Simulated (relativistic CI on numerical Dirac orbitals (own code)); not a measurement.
# Inner-shell lines of Bh⁷⁸⁺

These numbers are calculated, not measured: Dirac-Coulomb-Breit CI, KLI orbitals optimised for each configuration, QED by a radiative potential, unscaled Slater integrals (own radial code, finite nucleus).

Configuration list (outside the closed core 2s2 2p6 3s2 3p6 3d10): 1s2 4s, 1s 4s 4p, 1s 4s 5p, 1s 4p 5p, 1s2 4p, 1s 4p2. Levels of other configurations are missing.

The table holds the strongest lines. The upper levels have an inner-shell vacancy. Auger decay, open to those above the ionisation limit, is not computed, and radiative decays to configurations outside the model are missing too. Absolute energies can be off by a few tenths of a per cent, so close lines can change order. LS names give the leading component, which can be well under half, for lower levels too. Brackets number the levels in order of energy.

| E (eV) | Upper | Lower | A (s⁻¹) | gA (s⁻¹) |
| --- | --- | --- | --- | --- |
| 167644.0 | 1s 4s 4p 4P°_1/2 [4] | 1s2 4s 2S_1/2 [1] | 1.70e+15 | 3.40e+15 |
| 167649.0 | 1s 4s 4p 4P°_3/2 [5] | 1s2 4s 2S_1/2 [1] | 2.84e+15 | 1.14e+16 |
| 167653.3 | 1s 4p2 4P_1/2 [7] | 1s2 4p 2P°_1/2 [2] | 4.36e+15 | 8.72e+15 |
| 167666.8 | 1s 4p2 4P_3/2 [12] | 1s2 4p 2P°_3/2 [3] | 2.55e+15 | 1.02e+16 |
| 167669.3 | 1s 4p2 2P_1/2 [13] | 1s2 4p 2P°_3/2 [3] | 2.91e+15 | 5.82e+15 |
| 167669.8 | 1s 4p2 2D_5/2 [14] | 1s2 4p 2P°_3/2 [3] | 2.88e+15 | 1.73e+16 |
| 167683.6 | 1s 4s 4p 2P°_1/2 [6] | 1s2 4s 2S_1/2 [1] | 1.36e+15 | 2.72e+15 |
| 167687.1 | 1s 4p2 2D_3/2 [15] | 1s2 4p 2P°_3/2 [3] | 4.11e+14 | 1.64e+15 |
| 168416.1 | 1s 4p2 4P_3/2 [12] | 1s2 4p 2P°_1/2 [2] | 1.87e+15 | 7.49e+15 |
| 168418.6 | 1s 4p2 2P_1/2 [13] | 1s2 4p 2P°_1/2 [2] | 7.06e+15 | 1.41e+16 |
| 168429.7 | 1s 4s 4p 2P°_3/2 [9] | 1s2 4s 2S_1/2 [1] | 6.75e+15 | 2.70e+16 |
| 168436.4 | 1s 4p2 2D_3/2 [15] | 1s2 4p 2P°_1/2 [2] | 5.18e+15 | 2.07e+16 |
| 168444.7 | 1s 4p2 4P_5/2 [16] | 1s2 4p 2P°_3/2 [3] | 1.80e+15 | 1.08e+16 |
| 168448.1 | 1s 4s 4p 2P°_1/2 [10] | 1s2 4s 2S_1/2 [1] | 6.91e+15 | 1.38e+16 |
| 168453.2 | 1s 4p2 2P_3/2 [17] | 1s2 4p 2P°_3/2 [3] | 1.06e+16 | 4.22e+16 |
| 168464.7 | 1s 4p2 2S_1/2 [18] | 1s2 4p 2P°_3/2 [3] | 5.29e+15 | 1.06e+16 |
| 170432.0 | 1s 4p 5p 4D_3/2 [22] | 1s2 4p 2P°_1/2 [2] | 1.31e+15 | 5.24e+15 |
| 170451.2 | 1s 4s 5p 4P°_3/2 [19] | 1s2 4s 2S_1/2 [1] | 1.32e+15 | 5.27e+15 |
| 170454.4 | 1s 4p 5p 4P_1/2 [24] | 1s2 4p 2P°_1/2 [2] | 1.35e+15 | 2.71e+15 |
| 170469.8 | 1s 4p 5p 2D_5/2 [33] | 1s2 4p 2P°_3/2 [3] | 1.32e+15 | 7.93e+15 |
| 170471.1 | 1s 4p 5p 4P_3/2 [34] | 1s2 4p 2P°_3/2 [3] | 1.07e+15 | 4.29e+15 |
| 170475.2 | 1s 4p 5p 2P_1/2 [35] | 1s2 4p 2P°_3/2 [3] | 1.30e+15 | 2.61e+15 |
| 170482.7 | 1s 4s 5p 2P°_1/2 [21] | 1s2 4s 2S_1/2 [1] | 8.48e+14 | 1.70e+15 |
| 170808.1 | 1s 4p 5p 2P_3/2 [30] | 1s2 4p 2P°_1/2 [2] | 1.67e+15 | 6.66e+15 |
| 170809.3 | 1s 4p 5p 2P_1/2 [31] | 1s2 4p 2P°_1/2 [2] | 3.48e+15 | 6.96e+15 |
| 170822.1 | 1s 4s 5p 2P°_3/2 [26] | 1s2 4s 2S_1/2 [1] | 2.23e+15 | 8.93e+15 |
| 170823.3 | 1s 4p 5p 2D_3/2 [32] | 1s2 4p 2P°_1/2 [2] | 1.82e+15 | 7.29e+15 |
| 170824.9 | 1s 4s 5p 2P°_1/2 [27] | 1s2 4s 2S_1/2 [1] | 3.46e+15 | 6.93e+15 |
| 170835.7 | 1s 4p 5p 2P_3/2 [38] | 1s2 4p 2P°_3/2 [3] | 1.21e+15 | 4.85e+15 |
| 170839.5 | 1s 4p 5p 2P_1/2 [39] | 1s2 4p 2P°_3/2 [3] | 2.52e+15 | 5.03e+15 |
| 170841.1 | 1s 4p 5p 2D_5/2 [40] | 1s2 4p 2P°_3/2 [3] | 2.99e+15 | 1.79e+16 |
| 170843.4 | 1s 4p 5p 2D_5/2 [41] | 1s2 4p 2P°_3/2 [3] | 4.62e+14 | 2.77e+15 |
| 170848.9 | 1s 4p 5p 2P_3/2 [42] | 1s2 4p 2P°_3/2 [3] | 2.26e+15 | 9.02e+15 |
| 170849.8 | 1s 4s 5p 2P°_3/2 [28] | 1s2 4s 2S_1/2 [1] | 1.23e+15 | 4.93e+15 |
| 170856.5 | 1s 4p 5p 2S_1/2 [43] | 1s2 4p 2P°_3/2 [3] | 9.90e+14 | 1.98e+15 |

Time and hardware: the calculation behind this needed 0.17 s of wall time on one thread (processor not recorded).
